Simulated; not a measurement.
**Molecular dynamics of Si20H8NF3**

Input file:

```yaml
accuracy: low
crystal:
  lattice:
    - [7.67918, 0.0, 0.0]
    - [0.0, 7.67918, 0.0]
    - [0.0, 0.0, 19.2555]
  atoms:
    - { symbol: H, position: [0.409392, 0.0, 0.0519332] }
    - { symbol: H, position: [0.090608, 0.0, 0.0519332] }
    - { symbol: H, position: [0.909392, 0.0, 0.0519332] }
    - { symbol: H, position: [0.590608, 0.0, 0.0519332] }
    - { symbol: H, position: [0.409392, 0.5, 0.0519332] }
    - { symbol: H, position: [0.090608, 0.5, 0.0519332] }
    - { symbol: H, position: [0.909392, 0.5, 0.0519332] }
    - { symbol: H, position: [0.590608, 0.5, 0.0519332] }
    - { symbol: Si, position: [0.25, 0.0, 0.0968814] }
    - { symbol: Si, position: [0.75, 0.0, 0.0968814] }
    - { symbol: Si, position: [0.25, 0.5, 0.0968814] }
    - { symbol: Si, position: [0.75, 0.5, 0.0968814] }
    - { symbol: Si, position: [0.25, 0.25, 0.1673807] }
    - { symbol: Si, position: [0.75, 0.25, 0.1673807] }
    - { symbol: Si, position: [0.25, 0.75, 0.1673807] }
    - { symbol: Si, position: [0.75, 0.75, 0.1673807] }
    - { symbol: Si, position: [0.0, 0.25, 0.2378801] }
    - { symbol: Si, position: [0.5, 0.25, 0.2378801] }
    - { symbol: Si, position: [0.0, 0.75, 0.2378801] }
    - { symbol: Si, position: [0.5, 0.75, 0.2378801] }
    - { symbol: Si, position: [0.0, 0.0, 0.3083794] }
    - { symbol: Si, position: [0.5, 0.0, 0.3083794] }
    - { symbol: Si, position: [0.0, 0.5, 0.3083794] }
    - { symbol: Si, position: [0.5, 0.5, 0.3083794] }
    - { symbol: Si, position: [0.25, 0.0969069, 0.3768014] }
    - { symbol: Si, position: [0.75, 0.0969069, 0.3768014] }
    - { symbol: Si, position: [0.25, 0.4030931, 0.3581055] }
    - { symbol: Si, position: [0.75, 0.4030931, 0.3581055] }
    - { symbol: "N", position: [0.2608427, 0.099585, 0.6078382] }
    - { symbol: F, position: [0.0824592, 0.1023223, 0.6185105] }
    - { symbol: F, position: [0.347664, -0.0562637, 0.6185105] }
    - { symbol: F, position: [0.3524048, 0.2526965, 0.6185105] }
basis:
  ecutwfc: 420.0
kpoints:
  mp_grid: { grid: [1, 1, 1] }
hamiltonian:
  xc: lda
  pseudopotentials: { kind: paw, paw: { folder: soft_1 } }
scf:
  occupations: { method: fermi_dirac, width: 0.05 }
  lower_state_search: "off"
md:
  timestep: 0.5
  n_steps: 400
  ensemble: nve
  initial_velocities: zero
  seed: 485194
  initial_site_velocities:
    - { site: 28, velocity: [0.0, 0.0, -0.020191] }
    - { site: 29, velocity: [0.0, 0.0, -0.020191] }
    - { site: 30, velocity: [0.0, 0.0, -0.020191] }
    - { site: 31, velocity: [0.0, 0.0, -0.020191] }
  constraints: [{ sites: [0, 1, 2, 3, 4, 5, 6, 7, 8, 9, 10, 11] }]
```

Run as:

```bash
$ dft run input.yaml --threads 1 --pin off --max-ram 3072MiB --backend cpu --events-out ev --progress --plain --runs-dir out
```

It starts from an unrelaxed structure (largest force component 8.35 eV/Å).

Output, in part (step lines):

```
md step     0: t =     0.00 fs  T =   580.2 K  F+E_penalty+E_count = -15027.79923399 eV  E_kin = 1.500017 eV  conserved = -15026.29921682 eV  (23 SCF iters)
md step     1: t =     0.50 fs  T =   583.7 K  F+E_penalty+E_count = -15027.80809187 eV  E_kin = 1.508880 eV  conserved = -15026.29921139 eV  (7 SCF iters)
md step     2: t =     1.00 fs  T =   593.5 K  F+E_penalty+E_count = -15027.83338977 eV  E_kin = 1.534193 eV  conserved = -15026.29919689 eV  (8 SCF iters)
md step     3: t =     1.50 fs  T =   609.7 K  F+E_penalty+E_count = -15027.87532996 eV  E_kin = 1.576150 eV  conserved = -15026.29918018 eV  (9 SCF iters)
md step     4: t =     2.00 fs  T =   632.5 K  F+E_penalty+E_count = -15027.93418573 eV  E_kin = 1.635017 eV  conserved = -15026.29916828 eV  (9 SCF iters)
md step     5: t =     2.50 fs  T =   661.9 K  F+E_penalty+E_count = -15028.01018698 eV  E_kin = 1.711015 eV  conserved = -15026.29917158 eV  (5 SCF iters)
md step     6: t =     3.00 fs  T =   697.9 K  F+E_penalty+E_count = -15028.10336735 eV  E_kin = 1.804166 eV  conserved = -15026.29920168 eV  (3 SCF iters)
md step     7: t =     3.50 fs  T =   740.4 K  F+E_penalty+E_count = -15028.21339588 eV  E_kin = 1.914128 eV  conserved = -15026.29926835 eV  (4 SCF iters)
[... lines left out ...]
```

The steps, from the saved trajectory:

```csv
time (fs),T (K),potential energy less start (eV),conserved less start (meV/atom)
0,580,0.000,0.00
6.5,1096,-1.334,-0.04
13,1445,-2.238,-0.06
19.5,1134,-1.432,-0.01
26,1387,-2.089,-0.07
32.5,1261,-1.761,0.01
39,1814,-3.193,-0.09
45.5,1463,-2.284,-0.03
52,1037,-1.182,-0.01
58.5,1081,-1.296,-0.02
65,1349,-1.989,-0.04
71.5,1476,-2.317,-0.01
78,1901,-3.417,-0.05
84.5,1866,-3.327,-0.07
91,1149,-1.471,0.02
97.5,1723,-2.955,-0.05
104,2076,-3.868,-0.06
110.5,1678,-2.838,0.00
117,1682,-2.849,-0.04
123.5,1470,-2.302,-0.03
130,1202,-1.607,-0.02
136.5,1177,-1.542,-0.02
143,1420,-2.172,-0.02
149.5,1761,-3.052,-0.03
156,1898,-3.406,-0.03
162.5,2012,-3.703,-0.01
169,2384,-4.663,-0.04
175.5,2558,-5.113,-0.03
182,2381,-4.657,-0.08
188.5,1497,-2.367,0.06
195,2253,-4.328,-0.10
```

All steps were run. The conserved energy stayed within 0.11 meV per atom of its start (net change -0.033 meV per atom), so the integration is sound. A run of 0.2 ps of so small a system gives no equilibrium averages. Limits of this set-up: coarse k mesh, slab without dipole correction, no dispersion correction for a molecule that may bind weakly, PAW files made for another functional, low accuracy level.

Mean squared displacements from the first frame to the last: H 0.00 Å², Si 0.40 Å², N 15.32 Å², F 20.74 Å².

Last frame:

```xyz
32
Lattice="7.6792 0.0000 0.0000 0.0000 7.6792 0.0000 0.0000 0.0000 19.2555" Properties=species:S:1:pos:R:3
H 3.144 0.000 1.000
H 0.696 0.000 1.000
H 6.983 0.000 1.000
H 4.535 0.000 1.000
H 3.144 3.840 1.000
H 0.696 3.840 1.000
H 6.983 3.840 1.000
H 4.535 3.840 1.000
Si 1.920 0.000 1.865
Si 5.759 0.000 1.865
Si 1.920 3.840 1.865
Si 5.759 3.840 1.865
Si 1.931 2.018 3.079
Si 5.784 1.959 3.048
Si 1.938 5.676 3.228
Si 5.760 5.696 3.143
Si -0.022 1.639 4.176
Si 3.906 1.648 4.191
Si -0.009 5.577 4.305
Si 3.871 5.647 4.391
Si 0.041 -0.342 5.316
Si 3.769 -0.222 5.657
Si -0.003 3.713 5.478
Si 3.836 3.692 5.494
Si 1.822 0.652 6.073
Si 5.624 0.604 6.006
Si 1.891 2.794 5.594
Si 5.760 2.798 5.738
N 2.262 1.089 7.812
F -0.636 0.775 7.245
F 3.194 -0.631 7.652
F 3.430 1.838 7.451
```

Time of the run: 27 min on 1 thread of Arm Neoverse V1, on a shared host, peak memory 0.8 GiB.
